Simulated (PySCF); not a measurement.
Predicted spectroscopic data

[PySCF 2.14.0 with density-fitted response routines: spin–spin couplings from B3LYP/pcJ-1 (spin–dipole term left out of most H,H and C,H couplings); geometry from GFN2-xTB; shieldings: GIAO PBE0/pcSseg-1; one computed conformer; relativity neglected; no solvent; one averaged value for each set of equivalent atoms]

References, each an isolated molecule treated in the same way: $^{1}$H (31.72 ppm), $^{13}$C (186.93 ppm) vs TMS. Multiplet labels drop J under 1 Hz and among equivalent protons, and merge close values. Unscaled 3J(H,H) run several per cent high. Splittings of carbon signals by F and P are missing where no couplings were computed. Where no couplings were computed, multiplicities follow the n + 1 count of equivalent neighbours, and m marks all less simple cases (inequivalent or close neighbours, rings, F or P nearby). Shifts are as computed. Against solution values, carbons near 30 ppm lie about +3 ppm off and those near 130 ppm about +5 ppm. Of 1211 compounds with measured shifts, 218 miss one by over three times the rms of a fit or turn the order of signals round; such compounds aren't used in these exercises.

**1.** cyclobutane (SMILES C1CCC1). $^{1}$H NMR (500 MHz, computed): δ 2.10 (s, 8H). $^{13}$C{$^{1}$H} NMR (computed): δ 21.2.

**2.** `CCPCC`, C₄H₁₁P. $^{1}$H NMR (500 MHz, computed): δ 2.87 (m, 1H), 1.66 (m, 4H), 1.23 (m, 6H). $^{13}$C{$^{1}$H} NMR (computed): δ 23.2 (CH2), 14.5 (CH3).

**3.** `COC(=O)c1oc(C)c(C)p1`, C₇H₉O₃P. $^{1}$H NMR (500 MHz, computed): δ 4.13 (s, 3H), 2.58 (s, 3H), 2.38 (m, 3H). $^{13}$C{$^{1}$H} NMR (computed): δ 185.9 (C), 166.8 (C), 164.6 (C), 147.0 (C), 50.5 (CH3), 16.0 (CH3), 15.0 (CH3).

Wall-clock times: B3LYP/pcJ-1 indirect spin-spin coupling (12 atoms), 8.8 s; PBE0/pcSseg-1 NMR shielding (3 runs, 12 to 20 atoms), 4.5 to 42 s each. They ran on one thread of AMD EPYC 9R45 (where recorded). This isn't a like-for-like benchmark. Some hosts were shared, so the times are rough.
